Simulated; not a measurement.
Values are calculated unless marked as measured or tabulated.
Species: Fm35+. Configuration: [Kr] 4d10 4f14 5s2 5p3 (the NIST ground configuration).

Level of theory: scalar-relativistic Kohn-Sham, PBE, spin-unpolarised, spherical densities, finite nucleus; Fermi nuclear charge, rms radius 5.89 fm (estimated from 0.836 A^(1/3) + 0.57 fm) (a radial shooting solver on a logarithmic mesh with Libxc functionals).

Energy parts (eV):
| part | energy |
|---|---|
| total | -928344.33 |
| kinetic | 1137532.93 |
| electron-nucleus | -2315745.28 |
| Hartree | 263594.28 |
| exchange-correlation | -13726.25 |

Orbitals (lengths in bohr, moments of r in powers of bohr):
orbital  occ.  eigenvalue (eV)      <r>
1s          2        -143700.1  0.01200
2s          2        -28680.77  0.05031
2p          6        -23279.25  0.04809
3s          2        -8244.390   0.1300
3p          6        -6771.111   0.1361
3d         10        -5657.317   0.1243
4s          2        -2972.551   0.2772
4p          6        -2487.204   0.3010
4d         10        -2059.036   0.3089
4f         14        -1631.038   0.2947
5s          2        -1419.791   0.5278
5p          3        -1239.956   0.5761

The highest occupied level is 5p at -1240.0 eV. For comparison, the ionisation energy in NIST's Atomic Spectra Database is 1230 eV (theoretical). In exact Kohn-Sham theory the highest level is minus the ionisation energy, but local and semilocal functionals leave it too shallow, through self-interaction and a potential that decays too fast; potentials with the right tail come closer. The electron density at the nucleus is 1.369e+07 e/bohr^3 (large components only).

Beside tabulated values, note that spin-unpolarised runs miss the spin-polarisation part of the exchange energy of open shells, and scalar-relativistic runs lack spin-orbit coupling.

The calculation behind this took 0.14 s of wall time on one thread (processor not recorded).
